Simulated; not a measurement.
Results of a calculation; reference values are marked as such.
All-electron atom: the einsteinium ion Es2+ in [Hg] 5f11 6p5.5 6f0.5 (fractional occupations, a model configuration). Level of theory: scalar-relativistic Kohn-Sham, exchange-only B88, spin-polarised, spherical densities, point nucleus; open shells are filled with parallel spins first (spin-orbit coupling, left out, can overturn this in heavy ions) (a radial shooting solver on a logarithmic mesh with Libxc functionals).

Normalised radial functions P(r) = r R(r), r in bohr:

r,6s up,6p down,7s up
0.002312,0.1302,0.0107,0.0480
0.002735,0.1375,0.0139,0.0506
0.003235,0.1432,0.0179,0.0528
0.003827,0.1466,0.0230,0.0540
0.004527,0.1469,0.0294,0.0541
0.005355,0.1429,0.0375,0.0526
0.006334,0.1334,0.0474,0.0491
0.007553,0.1164,0.0601,0.0429
0.008935,0.0921,0.0746,0.0339
0.01057,0.0593,0.0912,0.0218
0.0125,0.0180,0.1097,0.0066
0.01479,-0.0308,0.1292,-0.0114
0.0175,-0.0842,0.1480,-0.0311
0.0207,-0.1374,0.1637,-0.0506
0.02448,-0.1831,0.1727,-0.0675
0.02896,-0.2118,0.1706,-0.0780
0.03426,-0.2130,0.1524,-0.0784
0.04053,-0.1777,0.1140,-0.0654
0.04833,-0.0972,0.0502,-0.0357
0.05717,0.0154,-0.0297,0.0058
0.06762,0.1432,-0.1174,0.0529
0.08,0.2528,-0.1943,0.0932
0.09463,0.3029,-0.2353,0.1115
0.1119,0.2579,-0.2164,0.0946
0.1324,0.1087,-0.1256,0.0392
0.1566,-0.1106,0.0249,-0.0418
0.1853,-0.3200,0.1923,-0.1185
0.2192,-0.4179,0.3104,-0.1533
0.2614,-0.3204,0.3115,-0.1152
0.3092,-0.0429,0.1675,-0.0110
0.3658,0.3069,-0.0809,0.1178
0.4327,0.5600,-0.3358,0.2064
0.5118,0.5686,-0.4772,0.1991
0.6055,0.2906,-0.4210,0.0833
0.7162,-0.1802,-0.1644,-0.0981
0.8472,-0.6626,0.2100,-0.2644
1.002,-0.9879,0.5783,-0.3381
1.186,-1.0766,0.8347,-0.2799
1.402,-0.9544,0.9284,-0.1007
1.672,-0.6999,0.8621,0.1606
1.978,-0.4411,0.6940,0.4080
2.34,-0.2355,0.4884,0.5887
2.768,-0.1051,0.2991,0.6633
3.275,-0.0384,0.1573,0.6272
3.874,-0.0111,0.0697,0.5077
4.582,-0.0025,0.0253,0.3541
5.421,-0.0004,0.0073,0.2145
6.412,0.0000,0.0016,0.1073
7.585,0.0000,0.0003,0.0428
9.045,0.0000,0.0000,0.0124
10.7,0.0000,0.0000,0.0028
12.66,0.0000,0.0000,0.0004
14.97,0.0000,0.0000,0.0000
17.71,0.0000,0.0000,0.0000
20.95,0.0000,0.0000,0.0000

6s up: eigenvalue -76.632 eV, 5 radial nodes at r = 0.0133, 0.0560, 0.144, 0.316, 0.674 bohr, <r> = 1.27 bohr, 90 % of the charge inside 1.81 bohr. 6p down: eigenvalue -40.768 eV, 4 radial nodes at r = 0.0539, 0.153, 0.348, 0.774 bohr, <r> = 1.62 bohr, 90 % of the charge inside 2.34 bohr. 7s up (empty): eigenvalue -17.301 eV, 6 radial nodes at r = 0.0133, 0.0559, 0.144, 0.314, 0.656, 1.51 bohr, <r> = 3.19 bohr, 90 % of the charge inside 4.58 bohr.

Timing: the calculation behind this took 0.6 s (wall time) on one thread (processor not recorded).
